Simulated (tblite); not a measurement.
A tight-binding relaxation on `CC[SiH2][C@H](F)[SiH2][Se][SiH3]`.

Computed with GFN2-xTB geometry optimisation, gas phase (tblite 0.8.0). Start geometry: from a force field or distance geometry. The command runs a driver script over a list of jobs; the input below is this job's line of settings and its coordinates in Å.

Command:
```bash
OMP_NUM_THREADS=1 python probes_run.py task.json out
```

Input:
```
{"job": {"kind": "relax", "xc": "GFN2-xTB", "basis": "xTB"}, "charge": 0, "multiplicity": 1}
C     -3.787400     0.527500     0.263300
C     -2.958300    -0.696300     0.000800
Si    -1.373100    -0.090800    -0.807500
C      0.046700    -1.103900    -0.187100
F     -0.354500    -1.913800     0.887700
Si     1.333600     0.082200     0.422600
Se     3.345100    -0.709500    -0.346800
Si     5.094500     0.603900     0.308300
H     -3.230400     1.184900     0.952700
H     -3.967900     0.999700    -0.724000
H     -4.752500     0.176400     0.706900
H     -3.495900    -1.406700    -0.644600
H     -2.727600    -1.139500     1.016500
H     -1.469500    -0.168400    -2.285500
H     -1.150200     1.322600    -0.426100
H      0.444800    -1.772500    -0.975700
H      1.344200     0.174500     1.894000
H      1.148900     1.431500    -0.095200
H      6.240800    -0.307500     0.497600
H      4.845400     1.259000     1.595700
H      5.414200     1.563600    -0.744500
```

Q: Estimate the output.

A: 
```
step      E/eV     max force
  0    -711.96957    1.859
  1    -712.12323    0.913
  2    -712.18839    0.514
  3    -712.23007    0.472
  4    -712.26388    0.395
  5    -712.29057    0.370
  6    -712.30935    0.302
  7    -712.32098    0.248
  8    -712.33108    0.250
  9    -712.34284    0.223
... (254 lines left out)
264    -712.64464    0.013
265    -712.64469    0.017
266    -712.64477    0.022
267    -712.64483    0.023
268    -712.64490    0.019
269    -712.64495    0.016
270    -712.64501    0.019
271    -712.64507    0.015
272    -712.64510    0.011
273    -712.64512    0.009
```

«max force» is the largest atomic force in eV/Å.

Q: From which step on does the largest force stay under 0.1 eV/Å, and how much energy is left to gain from there?

A: From step 156 (0.087 eV/Å), 39.6 meV above the end.

Summary of the converged run: energy lowered by 15.6 kcal/mol over 273 steps; largest atomic force 0.009 eV/Å at the end.

Q: Give the final coordinates.

A: 1.387 Å rms from the input after alignment:
```
atom  x, y, z in Å
C1    -3.9660    0.1203   -0.8435
C2    -2.9048   -0.5456    0.0246
Si3   -1.1900    0.2433   -0.1860
C4    -0.0038   -0.6064    1.0706
F5    -0.5606   -0.4722    2.3484
Si6    1.7726    0.0710    1.1602
Se7    2.6816   -0.3936   -0.8790
Si8    4.8141    0.3681   -0.5694
H9    -4.0604    1.1737   -0.5916
H10   -3.7016    0.0484   -1.8960
H11   -4.9369   -0.3519   -0.7017
H12   -2.8598   -1.6083   -0.2242
H13   -3.2116   -0.4863    1.0708
H14   -0.6480    0.0335   -1.5297
H15   -1.2259    1.6698    0.1598
H16    0.0257   -1.6858    0.8868
H17    2.5555   -0.6017    2.1961
H18    1.7858    1.5174    1.3659
H19    5.4376    0.2366   -1.8774
H20    5.4546   -0.4669    0.4420
H21    4.7328    1.7536   -0.1180
```

Q: How long does this job take on Intel Xeon at 2.70 GHz, one thread, on a shared host?

A: About 4.6 s.
Labels such as C1 count atoms from 1, the log's own numbers from 0.
